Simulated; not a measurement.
Results of a calculation; reference values are marked as such.
The technetium ion Tc2+, 41 electrons, occupied as [Kr] 4d5.

Code: a radial shooting solver on a logarithmic mesh with Libxc functionals. Model: scalar-relativistic Kohn-Sham, HCTH/407, spin-polarised, spherical densities, point nucleus; open shells are filled with parallel spins first (spin-orbit coupling, left out, can overturn this in heavy ions).

Energy parts (hartree):
total: -4287.69313
kinetic: 4426.89789
electron-nucleus: -10309.07220
Hartree: 1725.48941
exchange-correlation: -131.00824

Orbitals (lengths in bohr, moments of r in powers of bohr; <r^-3> diverges for s and p1/2; r(90%) holds 90 % of the orbital's charge):
orbital,occ.,eigenvalue (hartree),r(90%),<r^-3>,<r^4>
1s down,1,-767.2277,0.0615,-,6.531e-06
1s up,1,-767.2274,0.0615,-,6.531e-06
2s up,1,-110.1470,0.231,-,0.001197
2s down,1,-110.1199,0.231,-,0.001197
2p up,3,-98.71387,0.212,2769,0.0008567
2p down,3,-98.69348,0.212,2770,0.0008563
3s up,1,-19.70907,0.613,-,0.06012
3s down,1,-19.69688,0.612,-,0.06000
3p up,3,-15.94875,0.628,469.9,0.06576
3p down,3,-15.93446,0.627,469.5,0.06553
3d up,5,-9.85872,0.634,63.08,0.06948
3d down,5,-9.83480,0.634,63.04,0.06894
4s up,1,-3.35758,1.54,-,2.435
4s down,1,-3.21287,1.53,-,2.405
4p up,3,-2.33316,1.73,69.25,3.850
4p down,3,-2.17829,1.74,70.90,4.002
4d up,5,-0.89024,2.45,5.361,15.75
4d down,0,-0.76159,2.63,4.851,17.78

The highest occupied level is 4d up at -24.225 eV. For comparison, the ionisation energy in NIST's Atomic Spectra Database is 29.550 eV (semi-empirical). In exact Kohn-Sham theory the highest level is minus the ionisation energy, but local and semilocal functionals leave it too shallow, through self-interaction and a potential that decays too fast; potentials with the right tail come closer. Summed over all electrons, <r^2> = 30.32 bohr^2, which gives a Langevin (diamagnetic) susceptibility term of -24 x 10^-6 cm^3/mol. Spin moment in Bohr magnetons: 5. The density falls to 0.001 e/bohr^3 at r = 3.44 bohr.

Timing: the run behind this took 0.28 s of wall time on one thread (processor not recorded).
